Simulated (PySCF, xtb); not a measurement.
BH₂F, SMILES BF.

GFN2-xTB (xtb) at its own geometry gives an orbital gap of 4.85 eV and a dipole moment of 0.82 D.

Coordinates come from a PBE0-D3(BJ)/def2-TZVPD optimisation.

Q: What does M06-2X/def2-TZVPD (PySCF) give? (An estimate is asked for; the answer gives what the named calculation found.)

A: gap 10.54 eV (levels -10.82 and -0.28 eV), dipole 0.86 D.
